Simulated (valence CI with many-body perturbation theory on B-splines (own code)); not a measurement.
# Energy levels of Cf⁸⁴⁺

Method: valence CI with perturbative core correlation (CI+MBPT): four valence electrons over a frozen Dirac-Fock core [Ne], a basis of 11 s, 11 p, 10 d, 8 f, 5 g, 2 h functions for each j, with the one-electron correlation potential Σ1, the two-electron term Σ2, the three-electron term Σ3, Breit, model QED; selected CI, second order for the rest, scaled by the run's own slope (own B-spline code, finite nucleus).

The last digits are not significant, and no measured levels were compared; by estimate large intervals hold to a few tenths of a per cent, small ones and those within an open d or f shell to about a per cent. Among the levels kept, up to 600 cm⁻¹ of a level comes from second order outside the variational space, and about a tenth of that is noise between levels of different J, which matters for small intervals.

Levels 1 to 45 of 165, with energies above the lowest level, (3s^2 3p1/2^2) J=0. "Leading %" is the weight of the configuration and term that name the level; weights of strongly mixed levels are sums over their largest components and can fall short. In the jj column 3d3/2^4 stands for four electrons in 3d with j = 3/2. Lifetimes count E1, E2, E3, M1 and M2 decay at the calculated energies, and are blank where another channel may lead or the interval is too uncertain; long ones can be off by a factor of two.

```csv
No.,Configuration,Term,J,E (eV),Leading %,Lifetime,Leading jj,Second component
1,3s2.3p2,3P,0,0.0,67,,3s^2 3p1/2^2 (100 %),32 % 3s2.3p2 1S
2,3s2.3p2,3P,1,1430.1,100,59.3 ps,3s^2 3p1/2 3p3/2 (100 %),
3,3s2.3p2,1D,2,1442.1,66,879 ps,3s^2 3p1/2 3p3/2 (100 %),34 % 3s2.3p2 3P
4,3s.3p3,3P°,2,1703.9,48,15.3 ps,3s 3p1/2^2 3p3/2 (97 %),24 % 3s.3p3 5S°
5,3s.3p3,1P°,1,1735.7,22,172 fs,3s 3p1/2^2 3p3/2 (71 %),21 % 3s.3p3 3D°
6,3s2.3p.3d,3F°,2,1744.6,74,41.0 ps,3s^2 3p1/2 3d3/2 (98 %),19 % 3s2.3p.3d 1D°
7,3s2.3p.3d,3D°,1,1819.4,36,14.3 fs,3s^2 3p1/2 3d3/2 (71 %),23 % 3s2.3p.3d 1P°
8,3s.3p2.3d,3D,1,2025.5,48,8.14 ps,3s 3p1/2^2 3d3/2 (100 %),34 % 3s.3p2.3d 5F
9,3s.3p2.3d,3D,2,2036.8,30,8.15 ps,3s 3p1/2^2 3d3/2 (100 %),15 % 3s.3p2.3d 3F
10,3s2.3p.3d,3P°,2,2070.3,47,676 fs,3s^2 3p1/2 3d5/2 (99 %),35 % 3s2.3p.3d 3D°
11,3s2.3p.3d,3F°,3,2073.9,47,852 fs,3s^2 3p1/2 3d5/2 (100 %),31 % 3s2.3p.3d 1F°
12,3s.3p2.3d,3D,3,2344.7,39,819 fs,3s 3p1/2^2 3d5/2 (100 %),17 % 3s.3p2.3d 5D
13,3s.3p2.3d,3D,2,2365.7,26,772 fs,3s 3p1/2^2 3d5/2 (99 %),24 % 3s.3p2.3d 3F
14,3s2.3p2,3P,2,2884.4,65,13.7 ps,3s^2 3p3/2^2 (99 %),34 % 3s2.3p2 1D
15,3s2.3p2,1S,0,2913.4,67,17.5 ps,3s^2 3p3/2^2 (99 %),32 % 3s2.3p2 3P
16,3s.3p3,3D°,2,3116.4,49,150 fs,3s 3p1/2 3p3/2^2 (94 %),44 % 3s.3p3 5S°
17,3s.3p3,3D°,3,3145.0,95,216 fs,3s 3p1/2 3p3/2^2 (95 %),
18,3s.3p3,3P°,0,3156.1,78,147 fs,3s 3p1/2 3p3/2^2 (78 %),22 % 3s2.3p.3d 3P°
19,3s.3p3,1D°,2,3173.9,46,71.5 fs,3s 3p1/2 3p3/2^2 (60 %),20 % 3s2.3p.3d 3D°
20,3s.3p3,3P°,1,3178.5,24,98.8 fs,3s 3p1/2 3p3/2^2 (69 %),18 % 3s.3p3 3S°
21,3s.3p3,3P°,1,3200.0,34,21.9 fs,3s 3p1/2 3p3/2^2 (99 %),26 % 3s.3p3 3S°
22,3s2.3p.3d,3F°,3,3229.6,48,33.6 fs,3s^2 3p3/2 3d3/2 (95 %),38 % 3s2.3p.3d 1F°
23,3s2.3p.3d,3P°,1,3245.9,37,15.8 fs,3s^2 3p3/2 3d3/2 (69 %),28 % 3s2.3p.3d 3D°
24,3s2.3p.3d,3P°,0,3246.0,78,20.5 fs,3s^2 3p3/2 3d3/2 (78 %),22 % 3s.3p3 3P°
25,3s.3p3,1D°,2,3248.6,31,12.9 fs,3s^2 3p3/2 3d3/2 (55 %),30 % 3s2.3p.3d 3D°
26,3s.3p2.3d,5F,2,3415.1,35,732 fs,3s 3p1/2 3p3/2 3d3/2 (88 %),15 % 3s.3p2.3d 3F
27,3s.3p2.3d,5D,0,3422.0,77,3.31 ps,3s 3p1/2 3p3/2 3d3/2 (97 %),14 % 3s.3p2.3d 3P
28,3s.3p2.3d,5D,1,3424.9,48,1.12 ps,3s 3p1/2 3p3/2 3d3/2 (100 %),24 % 3s.3p2.3d 5F
29,3s.3p2.3d,5F,3,3433.4,40,980 fs,3s 3p1/2 3p3/2 3d3/2 (99 %),36 % 3s.3p2.3d 3F
30,3p4,3P,2,3457.5,34,90.9 fs,3p1/2^2 3p3/2^2 (50 %),17 % 3p4 1D
31,3s.3p2.3d,3G,4,3458.6,33,7.51 ps,3s 3p1/2 3p3/2 3d3/2 (99 %),22 % 3s.3p2.3d 1G
32,3s.3p2.3d,3F,2,3476.1,49,67.4 fs,3s 3p1/2 3p3/2 3d3/2 (83 %),11 % 3s2.3d2 3F
33,3p4,1S,0,3480.5,38,78.0 fs,3p1/2^2 3p3/2^2 (58 %),20 % 3p4 3P
34,3s.3p2.3d,3D,3,3490.3,29,30.0 fs,3s 3p1/2 3p3/2 3d3/2 (99 %),21 % 3s.3p2.3d 1F
35,3s2.3p.3d,3F°,4,3491.8,99,35.2 ps,3s^2 3p3/2 3d5/2 (99 %),
36,3s.3p2.3d,3P,1,3497.6,27,28.4 fs,3s 3p1/2 3p3/2 3d3/2 (99 %),20 % 3s.3p2.3d 5P
37,3s.3p2.3d,3G,3,3501.1,33,27.4 fs,3s 3p1/2 3p3/2 3d3/2 (99 %),19 % 3s.3p2.3d 3F
38,3s.3p2.3d,3D,1,3502.9,46,25.0 fs,3s 3p1/2 3p3/2 3d3/2 (99 %),13 % 3s.3p2.3d 5P
39,3s2.3p.3d,1D°,2,3507.4,44,953 fs,3s^2 3p3/2 3d5/2 (99 %),43 % 3s2.3p.3d 3P°
40,3s.3p2.3d,3D,2,3507.8,18,18.4 fs,3s 3p1/2 3p3/2 3d3/2 (80 %),13 % 3s.3p2.3d 5P
41,3s2.3p.3d,3D°,3,3534.5,67,404 fs,3s^2 3p3/2 3d5/2 (98 %),30 % 3s2.3p.3d 1F°
42,3s2.3d2,3F,2,3539.1,21,14.5 fs,3s 3p1/2 3p3/2 3d3/2 (54 %),21 % 3s.3p2.3d 3F
43,3s.3p2.3d,3D,1,3545.1,37,13.6 fs,3s 3p1/2 3p3/2 3d3/2 (99 %),27 % 3s.3p2.3d 1P
44,3s2.3d2,3P,0,3550.0,24,17.4 fs,3s^2 3d3/2^2 (36 %),21 % 3p4 1S
45,3s2.3p.3d,1P°,1,3551.0,61,543 fs,3s^2 3p3/2 3d5/2 (98 %),27 % 3s2.3p.3d 3P°
```

The ionisation energy to 3s2.3p 2P°_1/2 of the next ion comes out as 13450 eV (NIST: 13450 ± 200 eV (theoretical)). All 165 levels together are meant to be complete up to 5467.3 eV.

Cost: the calculation behind this took 3.2 min of wall time on one thread of Intel Xeon Platinum 8175M (Skylake/Cascade Lake). The host was shared with other jobs, which can slow a run.
